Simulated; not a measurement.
Reaction (substitution at a C–S bond): `BSC(O)OC` + NH₃ → `COC(N)O` + `BS`

Gas-phase electronic energies from the program, PBE0-D4/def2-TZVP geometries. CCSD(T)/CBS adds triple-zeta CCSD(T) − MP2 to the extrapolated MP2 energy (def2 sets, frozen cores). This one scheme is used for every species. Each species was taken in one conformer, which may not be the lowest.

`BSC(O)OC`:

Cartesian coordinates in Å:
```
B -0.136 0.510 2.302
S 0.856 -0.481 1.253
C 0.730 0.380 -0.409
O 1.941 0.889 -0.787
O 0.294 -0.505 -1.371
C -1.062 -0.877 -1.260
H -0.716 1.461 1.868
H -0.207 0.188 3.447
H 0.038 1.216 -0.259
H 2.510 0.156 -1.050
H -1.289 -1.496 -2.126
H -1.712 0.007 -1.266
H -1.246 -1.448 -0.344
```

NH₃:

Z-matrix (Å, degrees):
```
N
H 1 1.013
H 1 1.013 2 107.1
H 1 1.013 2 107.1 3 -114.5
```

`COC(N)O`:

```xyz
12

C     0.781   -1.567   -0.196
O    -0.354   -0.738   -0.301
C    -0.172    0.532    0.235
N    -1.377    1.288    0.199
O     0.814    1.179   -0.522
H     1.124   -1.634    0.845
H     1.603   -1.203   -0.817
H     0.482   -2.560   -0.532
H     0.154    0.436    1.286
H    -2.061    0.900    0.836
H    -1.761    1.255   -0.740
H     0.766    2.112   -0.294
```

`BS`:

Z-matrix (Å, degrees):
```
B
S 1 1.765
H 1 1.192 2 115.8
H 1 1.190 2 121.4 3 -180.0
H 2 1.344 1 99.2 3 180.0
```

| level | ΔE (kJ/mol) |
| --- | --- |
| SCS-MP2/def2-TZVPP | -12.4 |
| HF/CBS(def2) | -33.2 |

Q: What does CCSD(T)/CBS give? (Estimate.)

A: The calculation gave: -6.9 kJ/mol. The listed levels differ from it by -5.5, -26.3 kJ/mol.

Largest T1 diagnostic among the species: 0.015.

In def2-TZVPP, CCSD(T) changes the Hartree–Fock value by +21.7 kJ/mol (the triples alone add +5.6 kJ/mol) and MP2 changes it by +26.9 kJ/mol. The D4 term adds +7.7 kJ/mol with B3LYP and +4.4 kJ/mol with PBE0; it sums over pairs of atoms, weighted by their polarisabilities, and B3LYP, whose exchange is more repulsive, gets the larger term. From PBE to PBE0 (25 % exact exchange), in def2-TZVPP and without D4, ΔE moves by −7.6 kJ/mol.

B3LYP here is the variant with VWN-RPA as its local correlation; programs differ in this.

CCSD(T)/CBS has its own doubt, a few kJ/mol and more with outer-core shells, so smaller differences from it don't rank the levels.

Wall times of runs on species here (4 to 13 atoms): PBE0-D4/def2-TZVPP single point (4 runs), 0.46 to 4 s each on 2 to 4 threads, plus one NVIDIA H100 GPU for one of the runs; PBE0-D4/def2-TZVP vibrational analysis (2 runs), 7.5 to 8 s each on 2 threads; CCSD(T)/def2-TZVPP single point (4 runs), 1.5 to 92 s each on 2 to 4 threads, plus one NVIDIA H100 GPU for one of the runs; PBE0-D4/def2-TZVP relaxation (4 runs), 2.4 to 30 s each on 2 to 4 threads, plus one NVIDIA H100 GPU for one of the runs. They ran on AMD EPYC 7R13 or Intel Xeon Platinum 8488C. The hosts and some GPUs were shared, and the program was a development build.
